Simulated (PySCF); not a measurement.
Molecule: SMILES B[C@@H]1C[C@@H]2C[C@@H]21, C5H9B.

Bonds (- single, = double, # triple, : aromatic): B1-C2, C2-C3, C3-C4, C4-C5, C5-C6, C6-C2, C6-C4. B1 carries H7, H8; C2 carries H9; C3 carries H10, H11; C4 carries H12; C5 carries H13, H14; C6 carries H15. Stereochemistry as in B[C@@H]1C[C@@H]2C[C@@H]21. H10 is cis to B1 on the ring; H13 is cis to C2 on the ring; H11 is trans to B1 on the ring; H14 is trans to C2 on the ring.

Frames of a GFN2-xTB Langevin trajectory at 300 K; GIAO PBE0/pcSseg-1 shieldings in PySCF, gas phase, non-relativistic; equivalent atoms averaged within each frame.

Scale: BF3·OEt2 for ¹¹B (σref 100.07); ¹³C (σref 186.93), ¹H (σref 31.72) against TMS (reference shieldings calculated alike). The references are static minima.

Question: How do the shifts (ppm) fluctuate along the trajectory?

Answer: 
```tsv
time (fs)	B1	C2	C3	C6	C5	C4	H7/H8	H11	H15	H10
250	95.2	42.5	33.1	18.9	15.4	7.3	8.15	3.40	2.59	2.52
425	90.5	38.9	32.6	13.9	5.7	8.8	7.79	4.13	2.67	1.08
625	94.8	56.1	36.0	18.0	19.5	7.0	8.29	3.72	1.00	1.66
800	91.4	49.1	37.8	31.6	20.6	16.9	8.04	2.50	2.54	2.45
1000	91.4	53.3	26.6	22.3	8.2	9.8	8.24	3.07	1.84	2.09
mean of frames	92.7	48.0	33.2	20.9	13.9	10.0	8.10	3.36	2.13	1.96
standard deviation	2.2	7.2	4.3	6.7	6.7	4.0	0.20	0.62	0.71	0.60
```

5 frames give an uncertainty of the mean of about the standard deviation over 2.2 at best, since frames this close in time may not be independent; classical motion lacks zero-point vibration, and the reference would need the same averaging.

Timing: 5 timed runs behind this (PBE0/pcSseg-1 NMR shielding; inputs of 15 atoms) needed 12 to 13 s of wall time each (median 13 s), on one thread of AMD EPYC 7R43. The hosts were shared with other jobs.
